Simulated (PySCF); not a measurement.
Isomers of C10H11N, one GFN2-xTB conformer each. Single-point energies are computed at PBE0/pcSseg-1 (PySCF, gas phase, no added dispersion term), electronic only.

Problem. Rank them by PBE0/pcSseg-1 energy, lowest first (kJ/mol).
A. `CC1=CC2=CC=CC=C2N1C` (1,2-dimethylindole)
B. `[CH:1]#[C:2]/[C:3]([CH3:4])=[CH:5]/[CH2:6][n:7]1[cH:8][cH:9][cH:10][cH:11]1` with C3–C5–C6–N7 179°, C5–C6–N7–C8 -88°
C. `[CH2:1]=[C:2]([CH3:3])/[CH:4]=[CH:5]\[c:6]1[cH:7][cH:8][cH:9][cH:10][n:11]1` with C1–C2–C4–C5 -160°, C4–C5–C6–C7 52°

Solution. A (0.0), C (162.9), B (317.8).

As drawn, the highest has a C≡C bond and a C=C bond outside aromatic rings, which the lowest lacks. GFN2-xTB itself gives, in the same order: 0.0, 219.5, 293.8. Both levels put the same isomer lowest; measured from each level's own lowest isomer, the values differ by up to 56.6 kJ/mol (C=C(C)/C=C\c1ccccn1: 219.5 against 162.9).

Problem. Which frontier levels, dipoles and rotational constants go with these structures?

Solution. 
| SMILES | HOMO (eV, PBE0/pcSseg-1) | LUMO (eV) | dipole (D) | A, B, C (MHz) |
| --- | --- | --- | --- | --- |
| Cc1cc2ccccc2n1C | -5.70 | -0.12 | 3.00 | 2467, 920.1, 675.8 |
| C=C(C)/C=C\c1ccccn1 | -6.57 | -1.41 | 2.16 | 2548, 698.8, 630.5 |
| C#C/C(C)=C/Cn1cccc1 | -6.13 | -0.89 | 2.12 | 2841, 486.8, 458.4 |

Run times: 3 timed runs behind this (PBE0/pcSseg-1 NMR shielding; inputs of 22 atoms) needed 57 s to 2.2 min of wall time each, on one thread of Arm Neoverse V2 or Intel Xeon at 2.5 GHz (where recorded). Some hosts were shared with other jobs.
